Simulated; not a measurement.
PBE against PBE0 for Zn(Et)(OH) (SMILES C[CH2][Zn][OH]), multiplicity 1. Each level is taken at its own relaxed geometries (where no basis is named, def2-TZVP; DFT functionals carry a dispersion term only where D3 is named).

The structure compared is the lowest at PBE0 among those that both levels reach and that pass the checks made (modes over 15 cm⁻¹, clear bonding, no singlet with degenerate open orbitals and, where defined, T1 under 0.022 for singlets or 0.03 for open shells and <S²> within 0.1 of the pure value). Its geometry at PBE0:

```xyz
10

Zn     0.8046     0.9667     0.7087
C      0.3268    -0.2619    -0.7075
C     -0.9644    -1.0483    -0.4904
H      1.1711    -0.9471    -0.8372
H      0.2678     0.3153    -1.6359
H     -1.8326    -0.3917    -0.3920
H     -0.9236    -1.6622     0.4128
H     -1.1666    -1.7236    -1.3286
O      1.3351     2.0168     2.0475
H      0.8796     2.8534     2.1491
```
Charge 0, spin multiplicity 1.

```csv
quantity,PBE,PBE0,PBE − PBE0
mean C–C bond (Å),1.535,1.527,+0.008
mean C–H bond (Å),1.101,1.094,+0.007
mean C–Zn bond (Å),1.940,1.935,+0.005
mean O–H bond (Å),0.971,0.958,+0.013
mean O–Zn bond (Å),1.798,1.782,+0.015
highest mode (cm⁻¹),3741,3918,-176
harmonic zero-point energy (kcal/mol),47.05,48.47,-1.42
```

The ab initio and DFT runs are restricted. Only some starts were tried; other isomers or loose complexes may lie lower. Modes are matched by rank, not by symmetry. 

PBE0 is itself an approximate functional, so these are differences between two approximations. Differences are taken before rounding.
Like structures have the same bonds, angles within 12° and torsions within 30°; open shells and d-metal species must also agree within 0.045 Å and 12 % in the top mode, and such a diatomic may not be both longer by over 0.015 Å and stiffer by over 3 % at one level, to screen out the grossest mismatches of electronic state.
Bonds are judged by distance (1.2 times the sum of covalent radii, 1.32 for bridging hydrogen, 1.5 where pieces are held stiffly; atoms across a flat four-ring of two O, N, S or halogen bridges, and doubly bridged s-block atoms, are not joined).
